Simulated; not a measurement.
H4GeSSi, SMILES `[SiH3][Ge][SH]` (charge 0, multiplicity 1).

Cartesian coordinates (Å):
SMILES: [Ge]([SiH3])[SH]
```xyz
7

Si    -1.1756     0.2715     0.1326
Ge     0.5915    -1.3679    -0.3846
S      2.1412     0.0532     0.3010
H     -0.6959     1.5652     0.6934
H     -2.1275    -0.3423     1.1039
H     -1.9448     0.5517    -1.1148
H      3.2111    -0.7314     0.0692
```
Charge 0, multiplicity 1.

### Question
Give the natural occupations of the active orbitals, the CASSCF energy and the corrected energy for frozen-core SC-NEVPT2@CASSCF(2e,2o)/cc-pVTZ // PBE0-D3(BJ)/def2-TZVP run with an electronic-structure code.

### Answer

| Quantity | Result |
|---|---|
| natural occupations | 1.94, 0.06 |
| CASSCF energy | -2764.2534 Ha |
| corrected energy | -2764.7097 Ha |
